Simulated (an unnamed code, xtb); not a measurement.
One start relaxed at several levels (xtb for GFN2-xTB, else the unnamed code in def2-TZVP with def2 ECPs; the unnamed code runs restricted): HfI4 (intended: SMILES [I][Hf]([I])([I])[I]), every atom displaced at random, sigma 0.20 A.

```xyz
5

Hf    -0.2392     0.0578    -0.2244
I      0.1419     0.6227    -2.6239
I      0.3341     2.3946     1.5506
I     -2.2193    -1.0741     0.5012
I      1.9825    -2.0011     0.7965
```
Charge 0, spin multiplicity 1.

Bonds are judged by distance (1.2 times the sum of covalent radii, 1.32 for bridging hydrogen, 1.5 where pieces are held stiffly; atoms across a flat four-ring of two O, N, S or halogen bridges, and doubly bridged s-block atoms, are not joined).

```csv
level,first stationary point,lowering from it (kcal/mol),final structure,point group,Hf–I bonds (Å),lowest mode (cm⁻¹),"rough cost (core-s, shared machine)"
GFN2-xTB,minimum,0.0,same bonds,Td,2.774,31,-
PBE-D3(BJ),minimum,0.0,same bonds,Td,2.690,43,300
```

Spin–orbit coupling is left out, which matters for heavy atoms.
